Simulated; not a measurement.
Pulling on the B1–H2 bond in BH3Se (SMILES B[SeH]) (multiplicity 1 held, fragments rigid). Energies count from the point at 1.186 Å.
Geometry at that point (charge 0, multiplicity 1):
```xyz
5

B      0.450    -0.040    -1.503
H     -0.289    -0.560    -2.270
H      1.487     0.437    -1.819
Se    -0.132    -0.011     0.315
H      1.030     0.692     0.887
```

R- and RO- levels are restricted; in cc, def2 and unpolarised 6-31G sets they are followed outwards from rest. Active spaces are followed from a long bond inwards. Levels need not reach the same state.

Correlated levels freeze the cores. Filled d and f shells under p-block atoms count as core.

Programs: an electronic-structure code. Each number belongs to the level named beside it.

R-PBE/cc-pVTZ gives 546.3 kJ/mol for the energy at R = 3.795 Å.

Predict the shift from PBE, with its sign, for: R-r2SCAN/cc-pVTZ, R-B3LYP/cc-pVTZ, R-wB97X-V/cc-pVTZ, R-MP2/cc-pVTZ, R-CCSD(T)/cc-pVTZ, SC-NEVPT2 on CASSCF(2,2)/cc-pVTZ, FIC-MRCISD+Q on CASSCF(2,2)/cc-pVTZ.

R-r2SCAN/cc-pVTZ 34.6; R-B3LYP/cc-pVTZ 43.1; R-wB97X-V/cc-pVTZ 130.1; R-MP2/cc-pVTZ 57.8; R-CCSD(T)/cc-pVTZ -132.6; SC-NEVPT2 on CASSCF(2,2)/cc-pVTZ -101.8; FIC-MRCISD+Q on CASSCF(2,2)/cc-pVTZ -90.2 kJ/mol. 4 of 7 lie above PBE; the widest gap is to R-CCSD(T)/cc-pVTZ. With the bond stretched this far, restricted CCSD(T) breaks down and here falls below both multireference levels: its value is a failure of the method, not the bond's true energy.

Doubts at one or more of the structures used: a restricted determinant that unrestricted orbitals would lower (R-PBE/cc-pVTZ, R-r2SCAN/cc-pVTZ, R-B3LYP/cc-pVTZ, R-wB97X-V/cc-pVTZ, R-MP2/cc-pVTZ, R-CCSD(T)/cc-pVTZ); other coupled-cluster roots lie near (R-CCSD(T)/cc-pVTZ); T1 above 0.05 (R-CCSD(T)/cc-pVTZ).
